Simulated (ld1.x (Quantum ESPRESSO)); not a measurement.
**Plane-wave convergence, TM potential for hydrogen**

```json
{
 "Element": "H",
 "Generator": "ld1.x (Quantum ESPRESSO) 7.5",
 "Type": "norm-conserving Troullier–Martins (Kleinman–Bylander form)",
 "Functional": "PBE",
 "Relativity": "scalar-relativistic",
 "Frozen core": "none",
 "Valence charge": "1",
 "Reference configuration": "1s1",
 "Partial waves": "1s (bound): rc 1.10 bohr; 2p channel at -0.1 Ry: rc 1.10 bohr",
 "Local potential": "all-electron potential smoothed inside 1.05 bohr (lloc = -1)",
 "Core correction": "none"
}
```

The pseudo-atom Hamiltonian at the reference potential is diagonalised in spherical Bessel functions j_l(qr) that vanish at 20 bohr, with q² up to the cutoff. All-electron valence levels (Ry): 1s -0.4772.

Task: How do the lowest levels (Ry) of each channel move with the cutoff, and are there ghosts?

Result:

```tsv
cutoff (Ry)	s #1	p #1	d #1	d #2	f #1	f #2	Σ f·Δε (mRy)
8	-0.4205	0.0294	0.0773	0.1847	0.1194	0.2591	56.6
12	-0.4449	0.0294	0.0773	0.1847	0.1194	0.2591	32.3
15	-0.4533	0.0294	0.0773	0.1847	0.1194	0.2591	23.9
21	-0.4668	0.0294	0.0773	0.1847	0.1194	0.2591	10.4
25	-0.4700	0.0294	0.0773	0.1847	0.1194	0.2591	7.2
35	-0.4753	0.0294	0.0773	0.1847	0.1194	0.2591	1.9
40	-0.4763	0.0294	0.0773	0.1847	0.1194	0.2591	0.9
50	-0.4770	0.0294	0.0773	0.1847	0.1194	0.2591	0.2
400	-0.4772	0.0294	0.0773	0.1847	0.1194	0.2591	0.0
```

Result: no extra level below or beside the all-electron valence levels (s, p, d, f tested); 10 mRy is reached at 25 Ry and 1 mRy at 40 Ry.

The run behind this took 0.19 s on one thread (processor not recorded).
